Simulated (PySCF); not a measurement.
HfO2 (SMILES [O]=[Hf]=[O]), singlet, at a GFN2-xTB geometry (such geometries of metal compounds can be far from the true shape) (core potentials on Hf), atoms displaced at random by about 0.08 Å a coordinate.

The PySCF input:
```python
from pyscf import gto, scf, dft

mol = gto.Mole()
mol.atom = '''
    Hf    0.148570   -0.123424    0.135568
    O     0.521338    0.588122   -1.383974
    O    -1.588235    0.157864    0.434014
'''
mol.basis = 'def2-svp'
mol.ecp = {'Hf': 'def2-svp'}
mol.charge = 0
mol.spin = 0
mol.verbose = 4
mol.build()

mf = dft.RKS(mol)
mf.xc = 'pbe'
mf.kernel()
g = mf.nuc_grad_method()
grad = g.kernel()
```

What does this run give for the HOMO energy, number of basis functions, total energy, nuclear repulsion energy, Mulliken (on the basis functions themselves) charges in atom order, HOMO-LUMO gap?


```yaml
HOMO energy: -5.12 eV
number_of_basis_functions: 60
total_energy: -198.2397 Eh
nuclear_repulsion_energy: 70.0417 Eh
Mulliken (on the basis functions themselves) charges in atom order: Hf1 0.66, O2 -0.30, O3 -0.36
HOMO-LUMO gap: 1.17 eV
```
